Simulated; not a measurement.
Reactions of `CBN([SiH3])[SiH3]`.

Calculated with an electronic-structure code (gas phase, PBE0-D4/def2-TZVP geometries, no zero-point term in ΔE). CBS: MP2 limit from def2 TZ/QZ plus the TZ coupled-cluster correction, frozen cores. This one scheme is used for every species. DFT in def2-TZVPP. def2 core potentials past Kr. For Br, Ga, Ge, Se, Sn outer-core shells are correlated without core-valence functions, which leaves a few kJ/mol of doubt a bond. Scalar relativity is left out up to krypton. One conformer a species, not always the lowest. Close contacts that the SMILES don't draw, and that count in the energies: Br···B 2.47 Å in `CBCBr`.

```
                                                                                      reaction  B2PLYP (eV)  MP2/CBS(def2) (eV)  CCSD(T)/CBS(def2) (eV)
                `CBN([SiH3])[SiH3]` + `[NH2][SnH2][F]` → `C[NH][SnH2][F]` + `BN([SiH3])[SiH3]`         0.86                0.91                    0.88
                             `CBN([SiH3])[SiH3]` + `C[SiH3]` → `CB[SiH3]` + `CN([SiH3])[SiH3]`         2.30                2.41                    2.31
                               `CBN([SiH3])[SiH3]` + `N[SiH3]` → `CBN[SiH3]` + `[SiH3]N[SiH3]`        -0.21               -0.16                   -0.17
                                       `CBN([SiH3])[SiH3]` + `CBr` → `CBCBr` + `[SiH3]N[SiH3]`         1.05                1.03                    1.04
`CBN([SiH3])[SiH3]` + `[Cl][SnH]([Cl])[Cl]` → `[CH3][Sn]([Cl])([Cl])[Cl]` + `BN([SiH3])[SiH3]`        -0.09               -0.17                   -0.11
                          `CBN([SiH3])[SiH3]` + `[OH][GaH2]` → `[SiH3][O][GaH2]` + `CBN[SiH3]`        -0.72               -0.63                   -0.64
                        `CBN([SiH3])[SiH3]` + `[GeH3][SeH]` → `[SiH3][Se][GeH3]` + `CBN[SiH3]`        -0.30               -0.34                   -0.31
                               `CBN([SiH3])[SiH3]` + `CC(=O)O` → `CC(=O)O[SiH3]` + `CBN[SiH3]`        -0.49               -0.43                   -0.44
                          `CBN([SiH3])[SiH3]` + `[OH][GeH3]` → `[SiH3][O][GeH3]` + `CBN[SiH3]`        -0.72               -0.65                   -0.65
                                 `CBN([SiH3])[SiH3]` + `BCC#C` → `BC([SiH3])C#C` + `CBN[SiH3]`         0.23                0.22                    0.24
```

Largest T1 diagnostic: 0.015, for `[OH][GaH2]`.

Wall times of runs on species here (5 to 15 atoms): PBE0-D4/def2-TZVPP single point (24 runs), 0.4 to 9.5 s each on 2 to 4 threads, plus one NVIDIA H100 GPU for one of the runs; PBE0-D4/def2-TZVP relaxation (24 runs), 2.2 to 87 s each on 2 to 4 threads, plus one NVIDIA H100 GPU for one of the runs; CCSD(T)/def2-TZVPP single point (24 runs), 2.5 s to 7.4 min each on 2 to 4 threads, plus one NVIDIA H100 GPU for 3 of the runs; PBE0-D4/def2-TZVP vibrational analysis (21 runs), 11 s to 3.5 min each on 2 to 4 threads, plus one NVIDIA H100 GPU for one of the runs. They ran on various AMD EPYC, Arm Neoverse and Intel Xeon processors (where recorded). Some hosts and some GPUs were shared with other jobs. The program was a development build.
